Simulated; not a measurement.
The numbers below are computed, except where a source is named.
Valence configurations of the thorium ion Th+ (all share [Rn]). Level of theory: scalar-relativistic Kohn-Sham, PBE, spin-polarised, spherical densities, finite nucleus; open shells are filled with parallel spins first (spin-orbit coupling, left out, can overturn this in heavy ions); Fermi nuclear charge, rms radius 5.7848 fm (a radial shooting solver on a logarithmic mesh with Libxc functionals). Energies are relative to 6d1 7s2; eigenvalues in eV for spin up.

| valence | E (eV) | moment (Bohr magnetons) | e(5f) | e(6d) | e(7p) | e(7s) |
|---|---|---|---|---|---|---|
| 6d1 7s2 | 0.000 | 1 | - | -9.781 | - | -10.279 |
| 6d1 7s1.5 7p0.5 | 1.789 | 2 | - | -10.381 | -6.532 | -10.861 |
| 5f1 6d1 7s0.5 7p0.5 | 1.644 | 3 | -7.967 | -8.636 | -5.867 | -9.746 |
| 6d0.5 7s2 7p0.5 | 1.946 | 1 | - | -10.629 | -6.616 | -10.976 |
| 7s2 7p1 | 4.011 | 1 | - | - | -7.184 | -11.628 |
| 5f0.5 6d0.5 7s2 | -0.555 | 1 | -9.837 | -9.189 | - | -9.943 |
| 5f1 6d1 7s1 | -0.292 | 3 | -7.371 | -8.200 | - | -9.408 |
| 6d0.5 7s1.5 7p1 | 3.778 | 2 | - | -11.184 | -7.089 | -11.514 |
| 5f1 7s2 | -0.706 | 1 | -8.476 | - | - | -9.589 |
| 6d1.5 7s1.5 | -0.069 | 2 | - | -9.528 | - | -10.169 |

NIST lists [Rn] 6d1 7s2 as the ground configuration; this level of theory puts 5f1 7s2 lower, by 0.706 eV. The energies are those of spherical high-spin densities, not of single terms.

Run times: 10 timed runs behind this took 0.34 to 0.38 s of wall time each (median 0.37 s), on one thread (processor not recorded).
